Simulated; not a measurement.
`[AlH2][SiH2]P` + CH₃OH → `CO[SiH2][AlH2]` + PH₃  (cleavage of the Si–P bond)

Calculated with an electronic-structure code (gas phase, PBE0-D4/def2-TZVP geometries, no zero-point term in ΔE). CCSD(T)/CBS is the MP2 limit (def2-TZVPP, def2-QZVPP) plus CCSD(T) − MP2 in def2-TZVPP, frozen cores. This one scheme is used for every species. DFT in def2-TZVPP. HSE06 is defined as in plane-wave codes. One conformer a species, not always the lowest.

`[AlH2][SiH2]P`:

Cartesian coordinates in Å:
```
Al 1.096 1.289 -1.091
Si 0.352 -0.281 0.643
P -1.442 -1.446 -0.114
H 1.350 0.757 -2.566
H 1.316 2.830 -0.773
H 0.086 0.372 1.956
H 1.415 -1.305 0.875
H -1.858 -1.893 1.169
H -2.314 -0.324 -0.097
```

CH₃OH:

Z-matrix (Å, degrees):
```
C
O 1 1.409
H 1 1.097 2 112.4
H 1 1.090 2 107.0 3 -118.5
H 1 1.097 2 112.4 3 123.0
H 2 0.959 1 108.5 3 -61.6
```

`CO[SiH2][AlH2]`:

Cartesian coordinates in Å:
```
C 0.077 -0.007 -2.124
O -0.106 0.470 -0.811
Si 0.124 -0.506 0.505
Al -0.313 0.794 2.546
H -0.123 0.811 -2.819
H -0.610 -0.832 -2.349
H 1.104 -0.357 -2.283
H -0.765 -1.709 0.400
H 1.516 -1.064 0.478
H -0.741 2.322 2.497
H -0.161 0.078 3.958
```

PH₃:

```xyz
4

P    -0.454   -0.333   -0.139
H    -0.589    0.963    0.423
H     0.511    0.095   -1.088
H     0.532   -0.724    0.804
```

**Question.** Is it downhill or uphill in electronic energy at CCSD(T)/CBS, and by how much? (Best estimate.)

**Answer.** The calculation gave: Downhill: ΔE = -0.56 eV.

**Question.** What do these levels give: B2PLYP, HSE06, HF/def2-SVP, SCS-MP2/def2-TZVPP, SCS-MP2/def2-QZVPP, HF/CBS(def2)? (An estimate is asked.)

**Answer.** The calculation gave: B2PLYP -0.64, HSE06 -0.44, HF/def2-SVP -0.67, SCS-MP2/def2-TZVPP -0.66, SCS-MP2/def2-QZVPP -0.65, HF/CBS(def2) -0.80 eV.

Largest T1 diagnostic among the species: 0.014.

In def2-TZVPP, CCSD(T) changes the Hartree–Fock value by +0.19 eV (the triples alone add +0.03 eV) and MP2 changes it by +0.18 eV. From BLYP to BHLYP (50 % exact exchange), in def2-TZVPP and without D4, ΔE moves by −0.09 eV.

Wall times of runs on species here (4 to 11 atoms): CCSD(T)/def2-SVP single point (4 runs), 0.2 to 4.5 s each; PBE0-D4/def2-TZVPP single point (4 runs), 0.65 to 4.8 s each; PBE0-D4/def2-TZVP relaxation (4 runs), 2.5 to 75 s each; MP2/def2-QZVPP single point (2 runs), 13 to 36 s each; CCSD(T)/def2-QZVPP single point (2 runs), 10 to 87 s each; PBE0-D4/def2-TZVP vibrational analysis (4 runs), 8.5 s to 3.5 min each. They ran on 2 threads of Arm Neoverse V1 or Intel Xeon Platinum 8581C (where recorded). Some hosts were shared, so the times are rough. The program was a development build.
